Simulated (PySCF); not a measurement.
**Heavy-atom effects in SMILES C#[C][Zr]([C]#C)([C]#C)[C]#C, C$_{8}$H$_{4}$Zr**

Bonds: Zr1-C2 2.170 Å, Zr1-C5 2.169 Å, Zr1-C8 2.172 Å, Zr1-C11 2.171 Å, C2-C3 1.228 Å, C5-C6 1.228 Å, C8-C9 1.228 Å, C11-C12 1.228 Å. C3 carries H4; C6 carries H7; C9 carries H10; C12 carries H13.

Level of theory for the GIAO shieldings: PBE0/pcSseg-1 (x2c-TZVPall-2c with s functions decontracted on Zr), no solvent, Gaussian nuclear model, structure from PBE0-D3(BJ)/def2-SVP (PySCF 2.14.0).

Equivalent atoms are averaged.

Isotropic shieldings, spin-free X2C:
```tsv
atoms	σ (ppm)
Zr1	515
C2/C5/C8/C11	34.8
C3/C6/C9/C12	100.2
H4/H7/H10/H13	29.31
```

Question: What does spin–orbit coupling add to each value?

Answer: 
| atoms | place against the nearest atom past Zn | spin change | σ, full (ppm) |
| --- | --- | --- | --- |
| Zr1 | itself | +381 | 896 |
| C2/C5/C8/C11 | bonded | -12.5 | 22.3 |
| C3/C6/C9/C12 | 2 bonds away | -1.3 | 98.9 |
| H4/H7/H10/H13 | 3 bonds away | -0.04 | 29.28 |

Spin change: spin–orbit X2C less spin-free X2C; at a heavy nucleus it also holds the spin-dependent field terms, which shield all compounds of the element alike (a few ppm at F already). Among H and C the largest spin change is at C2/C5/C8/C11 (bonded): deshielded by 12.5 ppm, so its chemical shift rises against a spin-free estimate.

Question: How much does spin–orbit coupling lower the total energy, and what happens to the HOMO–LUMO gap?

Answer: With screened-nuclear spin–orbit coupling the energy falls by 5.2 eV, nearly all of it in the cores of the heavy atoms; the gap stays at 5.30 eV.

Cost: of two timed runs behind this (inputs of 13 atoms), the shorter took 2.7 min of wall time and the longer 12 min, on one thread of Arm Neoverse N1. The hosts were shared with other jobs.
